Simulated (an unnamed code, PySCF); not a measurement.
In(F)3(OH2) (F₃H₂InO), SMILES O.[F][In]([F])[F] (of its parts, which are bonded in the computed structure), neutral, multiplicity 1.

Coordinates come from a B3LYP-D3(BJ)/def2-SVP optimisation. A frequency run showed that this geometry is not a minimum. The structure was generated by enumeration; whether it is a known compound was not checked. The def2 effective core potentials stand for the cores of In; spin–orbit coupling is left out.

Vertical ionisation energy (IE) and electron affinity (EA) in eV. Rows of orbital energies are one-electron estimates. Where ΔSCF, EOM or ADC give a negative EA the extra electron is unbound and the value depends on the basis.

| level | IE | EA |
|---|---|---|
| −ε(HOMO), −ε(LUMO), CAM-B3LYP/def2-TZVP (PySCF) | 12.10 | 1.64 |
| −ε(HOMO), −ε(LUMO), PBE/def2-TZVP (PySCF) | 8.54 | 3.51 |
| ΔSCF, CAM-B3LYP/def2-SVPD (unnamed code), final states of multiplicity 2 and 2 | (withheld) | (withheld) |
| ΔSCF, PBE/def2-SVPD (unnamed code), final states of multiplicity 2 and 2 | 12.05 | 1.06 |

Task: What belongs in the gaps? (The exact figures need the calculation; the answer reports its results.)

Result: 
- ΔSCF, CAM-B3LYP/def2-SVPD (unnamed code), final states of multiplicity 2 and 2, IE: 13.48
- ΔSCF, CAM-B3LYP/def2-SVPD (unnamed code), final states of multiplicity 2 and 2, EA: 0.97

Task: What vertical singlet–triplet gap does ΔSCF give with CAM-B3LYP/def2-SVPD (unnamed code) and with PBE/def2-SVPD (unnamed code)? (Estimate from the structure and the level; the computed values follow.)

Result: 6.33 and 5.11 eV (triplet above singlet where positive).
